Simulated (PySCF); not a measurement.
**C2H7NO2Zn2**

The system: C2H7NO2Zn2, a molecule; neutral, singlet. The structure, one conformer, was relaxed in the gas phase by PBE0-D3(BJ)/def2-SVP. No frequency run checks that it is a minimum.

SMILES: C[N](C)[Zn][O][Zn][OH]

Coordinates in Å:
```
O1      5.205    0.430    0.092
Zn2     3.676   -0.165   -0.569
O3      2.135   -0.737   -1.170
Zn4     0.517   -0.386   -0.585
N5     -1.204   -0.072   -0.107
C6     -2.098   -1.134    0.254
C7     -1.667    1.221    0.304
H8      5.951    0.358   -0.512
H9     -3.102   -0.998   -0.204
H10    -1.725   -2.113   -0.090
H11    -2.267   -1.219    1.351
H12    -1.770    1.328    1.408
H13    -0.989    2.021   -0.034
H14    -2.667    1.452   -0.123
```

Shieldings: GIAO PBE0/pcSseg-1. Shifts are against computed references at the same level: C TMS (σ 184.4 ppm), H TMS (σ 31.27 ppm). Core levels by delta-SCF with SCAN, pcX-2 on the ionised atom and pcseg-1 elsewhere, spin-free X2C; from the vacuum level, for chosen atoms.

Give the NMR and core-level values of the distinct atoms.


```
      atoms   bonded to  σ (ppm)  δ (ppm)  core level (eV)
         O1  1 Zn + 1 H    372.4        -                -
        Zn2         2 O   1569.0        -                -
         O3        2 Zn    397.4        -        1s 536.11
        Zn4   1 N + 1 O   1574.2        -                -
         N5  2 C + 1 Zn    256.8        -        1s 403.63
         C6   1 N + 3 H    138.4     46.0        1s 291.14
         C7   1 N + 3 H    138.3     46.1        1s 291.16
         H8         1 O    31.60    -0.33                -
 H9 H10 H11         1 C    28.54     2.73                -
H12 H13 H14         1 C    28.55     2.72                -
```

Values are those of this one static structure, with the three H of a rotating XH3 group averaged; atoms that internal rotation interchanges would show their mean in an NMR spectrum.

Core levels of O1 are left out, their hole states being strongly spin-contaminated.

By CAM-B3LYP/def2-SVPD (TDDFT singlets, Tamm-Dancoff triplets, ionisation by delta-SCF), where does absorption start, and what does vertical ionisation take?

The lowest singlet lies at 3.86 eV (f 0.010), the strongest of the first 6 at 5.33 eV (f 0.057), the lowest triplet at 3.56 eV; vertical ionisation takes 7.77 eV.

Timing: 3 timed runs behind this (inputs of 14 atoms) took 48 s to 3.3 min of wall time each, on one thread of Arm Neoverse V1. For example: PBE0/pcSseg-1 NMR shielding, 48 s; TDDFT CAM-B3LYP/def2-SVPD, 3.3 min. The times give a sense of scale, and aren't a controlled comparison. The hosts were shared with other jobs, which can slow a run.
